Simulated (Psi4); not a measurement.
The Psi4 input:
```
memory 2 GB

molecule mol {
1 1
O    -0.103649   -0.129330    0.589891
C     0.111729    0.040165   -0.600830
H     0.151003    1.308861   -1.255013
H     0.288384   -0.857768   -1.211331
H    -0.271502    0.635328    1.201233
}

set {
  basis def2-tzvp
  reference rks
}

energy('pbe0')
print_variables()
```

Give the nuclear repulsion energy at the level Psi4 with PBE0/def2-TZVP.

36.3667 Eh

Predict the number of basis functions from PBE0/def2-TZVP.

80

Estimate the total energy that PBE0/def2-TZVP returns for this input.

-114.6619 Eh
